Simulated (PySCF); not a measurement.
Br3Pb (SMILES [Br][Pb-]([Br])[Br]), charge -1, singlet, geometry from GFN2-xTB (such geometries of metal compounds can be far from the true shape) (core potentials on Pb).

PySCF was given this input:
```python
from pyscf import gto, scf, dft

mol = gto.Mole()
mol.atom = '''
    Pb    0.00820769    0.00020724    0.64410568
    Br    0.59399997   -2.35577859   -0.50990885
    Br    1.73324161    1.69765048   -0.52573010
    Br   -2.34647102    0.65764259   -0.47340865
'''
mol.basis = 'def2-sv(p)'
mol.ecp = {'Pb': 'def2-sv(p)'}
mol.charge = -1
mol.verbose = 4
mol.max_memory = 1800
mol.build()

mf = dft.RKS(mol)
mf.xc = 'pbe'
mf = mf.density_fit(auxbasis='def2-universal-jkfit')
mf.kernel()
```

What total energy does DF-PBE/def2-SV(P) in PySCF give?

-7913.5392 Eh

Predict the HOMO energy from DF-PBE/def2-SV(P).

-1.52 eV

What nuclear repulsion energy does DF-PBE/def2-SV(P) give?

916.6286 Eh

What is the computed number of basis functions (DF-PBE/def2-SV(P))?

122
